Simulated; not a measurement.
Reactions of ClF2GeH3Si (`F[Si](F)(Cl)[GeH3]`).

Gas-phase electronic energies from the program, PBE0-D4/def2-TZVP geometries. CCSD(T)/CBS is the MP2 limit (def2-TZVPP, def2-QZVPP) plus CCSD(T) − MP2 in def2-TZVPP, frozen cores. This one scheme is used for every species. Functionals use def2-TZVPP. For Ge outer-core shells are correlated without core-valence functions, which leaves a few kJ/mol of doubt a bond. Scalar relativity is left out up to krypton. One conformer a species, not always the lowest.

```
                                                                      reaction  B2PLYP (eV)
              `F[Si](F)(Cl)[GeH3]` + `OCBCl` → `ClBC[O][GeH3]` + `F[SiH](F)Cl`        -0.10
                        `F[Si](F)(Cl)[GeH3]` + CH₄ → `C[Si](F)(F)[GeH3]` + HCl         1.07
                                `F[Si](F)(Cl)[GeH3]` → `F[Si]Cl` + `[F][GeH3]`         2.47
`F[Si](F)(Cl)[GeH3]` + `[NH2][GeH2][Cl]` → `F[Si](F)(Cl)[NH][GeH2][Cl]` + GeH₄        -0.70
         `F[Si](F)(Cl)[GeH3]` + `ClB1C=C1` → `F[Si](Cl)(Cl)[GeH3]` + `FB1C=C1`         0.18
    `F[Si](F)(Cl)[GeH3]` + `O[SiH](O)O` → `O[SiH](O)[O][GeH3]` + `F[SiH](F)Cl`        -0.33
                        `F[Si](F)(Cl)[GeH3]` + H–F → `F[Si](F)(F)[GeH3]` + HCl        -0.58
                              `F[Si](F)(Cl)[GeH3]` + H₂ → `F[SiH](F)Cl` + GeH₄        -0.19
                           `F[Si](F)(Cl)[GeH3]` + H₂S → `F[Si](F)(S)Cl` + GeH₄        -0.49
              `F[Si](F)(Cl)[GeH3]` + `CNBF` → `C[N]([GeH3])BF` + `F[SiH](F)Cl`         0.08
```

Q: Give the CCSD(T)/CBS values in the same order. (Estimate.)

A: The calculation gave: -0.05, 1.04, 2.67, -0.74, 0.18, -0.29, -0.51, -0.11, -0.48, 0.06 eV.

Largest T1 diagnostic: 0.014, for `F[Si]Cl`.

Wall-clock times of runs on species here (2 to 12 atoms): PBE0-D4/def2-TZVPP single point (24 runs), 0.05 to 6 s each on 2 to 4 threads, plus one NVIDIA H100 GPU for one of the runs; PBE0-D4/def2-TZVP vibrational analysis (20 runs), 0.15 s to 2.8 min each on 2 to 4 threads. They ran on various AMD EPYC, Arm Neoverse and Intel Xeon processors (where recorded). Some hosts and some GPUs were shared, so the times are rough. The program was a development build.
